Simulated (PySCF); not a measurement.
The PySCF input:
```python
from pyscf import gto, scf, dft, solvent

mol = gto.Mole()
mol.atom = '''
    O    -1.073710   -0.429261   -0.004282
    C    -0.046169    0.187518    0.001412
    O     1.150280    0.118270    0.001940
    H    -0.335546    1.362823    0.010264
'''
mol.basis = '6-31+g*'
mol.charge = 0
mol.spin = 1
mol.verbose = 4
mol.build()

mf = dft.UKS(mol)
mf.xc = 'pbe0'
mf = mf.PCM()
mf.with_solvent.method = 'IEF-PCM'
mf.with_solvent.eps = 7.4257
mf.kernel()
```

**Question.** What does this run give for the number of basis functions, HOMO energy, nuclear repulsion energy, Mulliken (on the basis functions themselves) charges in atom order?

**Answer.** 
```
Quantity                                                                                          Result
------------------------------------------------------------------  ------------------------------------
number of basis functions                                                                             56
HOMO energy                                                                                     -9.17 eV
nuclear repulsion energy                                                                      64.1669 Eh
Mulliken (on the basis functions themselves) charges in atom order  O1 -0.30, C2 0.30, O3 -0.30, H4 0.30
```

These values belong to the state on which the SCF converged, which isn't shown to be the lowest.
